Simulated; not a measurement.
`N=C(F)[SiH3]` + H₂ → `N=C[SiH3]` + H–F  (hydrogenolysis of a C–F bond)

Program: an electronic-structure code. Geometries: PBE0-D4/def2-TZVP. ΔE: electronic, gas phase. CCSD(T)/CBS adds triple-zeta CCSD(T) − MP2 to the extrapolated MP2 energy (def2 sets, frozen cores). This one scheme is used for every species. DFT in def2-TZVPP. HSE06 is defined as in plane-wave codes. One conformer a species, not always the lowest.

```csv
level,ΔE (kcal/mol),difference from CCSD(T)/CBS
revPBE-D4,-7.0,5.5
r2SCAN-D4,-6.2,6.3
HSE06-D4,-9.4,3.1
r2SCANh,-7.4,5.1
HSE06,-9.6,2.9
LC-ωPBE,-9.2,3.3
MP2/def2-SVP,-9.6,2.9
CCSD/def2-TZVPP,-12.8,-0.3
MP2/def2-QZVPP,-12.4,0.1
CCSD/CBS(def2),-13.5,-1.0
CCSD(T)/CBS,-12.5,0
```

Largest T1 diagnostic among the species: 0.014.

At CCSD(T), def2-SVP lies +2.7 kcal/mol from the extrapolated value and def2-TZVPP +0.7 kcal/mol. In def2-TZVPP, CCSD(T) changes the Hartree–Fock value by +1.0 kcal/mol (the triples alone add +1.0 kcal/mol) and MP2 changes it by +0.8 kcal/mol.

CCSD(T)/CBS has its own doubt, a few kJ/mol and more with outer-core shells, so smaller differences from it don't rank the levels.

Wall-clock times of runs on species here (2 to 8 atoms): CCSD(T)/def2-QZVPP single point (2 runs), 0.15 to 0.75 s each; PBE0-D4/def2-TZVP vibrational analysis (4 runs), 0.15 to 77 s each. They ran on 2 threads of Arm Neoverse V2 (where recorded). Some hosts were shared, so the times are rough. The program was a development build.
